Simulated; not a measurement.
Reactions of `CCCOCF`.

Gas-phase electronic energies from the program, PBE0-D4/def2-TZVP geometries. CCSD(T)/CBS is the MP2 limit (def2-TZVPP, def2-QZVPP) plus CCSD(T) − MP2 in def2-TZVPP, frozen cores. This one scheme is used for every species. Functionals use def2-TZVPP. For Mg outer-core shells are correlated without core-valence functions, which leaves a few kJ/mol of doubt a bond. Each species was taken in one conformer, which may not be the lowest.

```json
{"reaction": "`CCCOCF` + `[OH][Mg][O][SiH3]` → `C[O][Mg][O][SiH3]` + `CCOCF`", "HF/CBS(def2) (kJ/mol)": "37", "ωB97M-V (kJ/mol)": "54", "MP2/CBS(def2) (kJ/mol)": "60", "PBE-D4 (kJ/mol)": "50", "CCSD(T)/CBS(def2) (kJ/mol)": "55"}
{"reaction": "`CCCOCF` + H–F → `FCOCF` + ethane", "HF/CBS(def2) (kJ/mol)": "-5", "ωB97M-V (kJ/mol)": "14", "MP2/CBS(def2) (kJ/mol)": "34", "PBE-D4 (kJ/mol)": "14", "CCSD(T)/CBS(def2) (kJ/mol)": "26"}
{"reaction": "`CCCOCF` + `OB(O)S` → `CCSB(O)O` + `COCF`", "HF/CBS(def2) (kJ/mol)": "13", "ωB97M-V (kJ/mol)": "10", "MP2/CBS(def2) (kJ/mol)": "5", "PBE-D4 (kJ/mol)": "6", "CCSD(T)/CBS(def2) (kJ/mol)": "9"}
{"reaction": "`CCCOCF` + `N#CO` → `CCOC#N` + `COCF`", "HF/CBS(def2) (kJ/mol)": "18", "ωB97M-V (kJ/mol)": "31", "MP2/CBS(def2) (kJ/mol)": "34", "PBE-D4 (kJ/mol)": "29", "CCSD(T)/CBS(def2) (kJ/mol)": "32"}
{"reaction": "`CCCOCF` + CH₃SH → `CCCSC` + `OCF`", "HF/CBS(def2) (kJ/mol)": "-16", "ωB97M-V (kJ/mol)": "-30", "MP2/CBS(def2) (kJ/mol)": "-44", "PBE-D4 (kJ/mol)": "-35", "CCSD(T)/CBS(def2) (kJ/mol)": "-34"}
{"reaction": "`CCCOCF` + `FBS` → `FBSCF` + `CCCO`", "HF/CBS(def2) (kJ/mol)": "23", "ωB97M-V (kJ/mol)": "15", "MP2/CBS(def2) (kJ/mol)": "7", "PBE-D4 (kJ/mol)": "10", "CCSD(T)/CBS(def2) (kJ/mol)": "11"}
{"reaction": "`CCCOCF` + `C1N[SiH2]1` → `CN1C[SiH2]1` + `CCOCF`", "HF/CBS(def2) (kJ/mol)": "17", "ωB97M-V (kJ/mol)": "23", "MP2/CBS(def2) (kJ/mol)": "22", "PBE-D4 (kJ/mol)": "19", "CCSD(T)/CBS(def2) (kJ/mol)": "23"}
```

Largest T1 diagnostic: 0.014, for `N#CO`.

Wall times of runs on species here (2 to 15 atoms): PBE-D4/def2-TZVPP single point (20 runs), 0.2 to 12 s each on 2 to 4 threads, plus one NVIDIA H100 GPU for 2 of the runs; PBE0-D4/def2-TZVP vibrational analysis (18 runs), 1.2 s to 4.7 min each on 2 to 4 threads. They ran on various AMD EPYC, Arm Neoverse and Intel Xeon processors (where recorded). Some hosts and some GPUs were shared with other jobs. The program was a development build.
